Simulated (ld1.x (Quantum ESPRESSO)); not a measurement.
**Scattering properties, PAW potential for molybdenum (Mo)**

```json
{
  "Element": "molybdenum (Mo)",
  "Generator": "ld1.x (Quantum ESPRESSO) 7.5",
  "Type": "PAW",
  "Functional": "LDA (PZ)",
  "Relativity": "non-relativistic",
  "Frozen core": "[Ar] 3d10",
  "Valence charge": "14",
  "Reference configuration": "4s2 4p6 4d4 5s0 5p0 (charge +2)",
  "Partial waves": "4s (bound): rcut 1.45, rcutus 1.90 bohr; 5s (bound, empty): rcut 1.45, rcutus 1.90 bohr; 4p (bound): rcut 1.80, rcutus 2.05 bohr; 5p (bound, empty): rcut 1.80, rcutus 2.05 bohr; 4d (bound): rcut 2.05, rcutus 2.50 bohr; 4d channel at -0.55 Ry: rcut 2.05, rcutus 2.50 bohr",
  "Local potential": "all-electron potential smoothed inside 1.55 bohr (lloc = -2)",
  "Core correction": "Bessel-smoothed model core inside 1.90 bohr",
  "Augmentation charge": "BESSEL, radius 1.10 bohr"
}
```

The phase is arctan(r·u′/u) with u = r·R(r), unwrapped; energies in Ry, scanned from -8 to 5 Ry. A pole is an energy at which the radial function vanishes at the test radius. The pseudo phase is shifted by a multiple of π to meet the all-electron one at the reference energy, and phase errors are pseudo minus all-electron; the curves can meet again beyond the range given. Levels narrower than the energy grid can be missing from the lists of poles.

| channel | radius (bohr) | reference energy (Ry) | poles, all-electron | poles, pseudo | unbroken range about the reference energy with phases within 0.05 rad | phase error 1 Ry above the reference energy (rad) |
| --- | --- | --- | --- | --- | --- | --- |
| s | 2.70 | -1.28 | -5.79, 1.25 | -5.79, 1.23 | below 3.6 | -0.001 |
| p | 2.70 | -0.93 | -4.05, 2.32 | -4.05, 1.27 | below 0.0 | -0.051 |
| d | 2.70 | -1.57 | -1.19, 4.40 | -1.19, 1.87 | below 0.4 | -0.000 |

The ghost test of this file was not conclusive. Its overlap operator is not positive definite in a basis up to 400 Ry (lowest eigenvalue p -0.03), so the file is unfit for use: the generalised eigenproblem breaks down once the basis is large enough, and its test numbers describe a broken file.

Phases in the d channel:

```tsv
E (Ry)	all-electron	pseudo
-8.00	1.429	1.426
-7.76	1.426	1.423
-7.52	1.423	1.421
-7.28	1.420	1.418
-7.04	1.417	1.414
-6.80	1.414	1.411
-6.56	1.410	1.407
-6.32	1.406	1.403
-6.08	1.402	1.399
-5.84	1.398	1.394
-5.60	1.393	1.389
-5.36	1.387	1.384
-5.12	1.381	1.378
-4.88	1.375	1.371
-4.64	1.368	1.364
-4.40	1.359	1.355
-4.16	1.350	1.346
-3.92	1.339	1.335
-3.68	1.326	1.322
-3.44	1.310	1.306
-3.20	1.290	1.286
-2.96	1.265	1.260
-2.72	1.229	1.224
-2.48	1.173	1.168
-2.24	1.073	1.068
-2.00	0.830	0.824
-1.76	-0.122	-0.126
-1.52	-1.229	-1.229
-1.28	-1.518	-1.519
-1.04	-1.637	-1.638
-0.80	-1.710	-1.710
-0.56	-1.767	-1.767
-0.32	-1.822	-1.822
-0.08	-1.881	-1.884
0.16	-1.953	-1.964
0.40	-2.051	-2.091
0.64	-2.198	-2.337
0.88	-2.443	-2.953
1.12	-2.866	-3.913
1.36	-3.441	-4.385
1.60	-3.902	-4.587
1.84	-4.172	-4.702
2.08	-4.329	-4.785
2.32	-4.428	-4.855
2.56	-4.497	-4.923
2.80	-4.547	-4.997
3.04	-4.585	-5.087
3.28	-4.616	-5.205
3.52	-4.642	-5.371
3.76	-4.664	-5.621
4.00	-4.684	-5.987
4.24	-4.701	-6.429
4.48	-4.717	-6.814
4.72	-4.733	-7.079
4.96	-4.748	-7.252
```

The run behind this needed 4.9 s of wall time on one thread (processor not recorded).
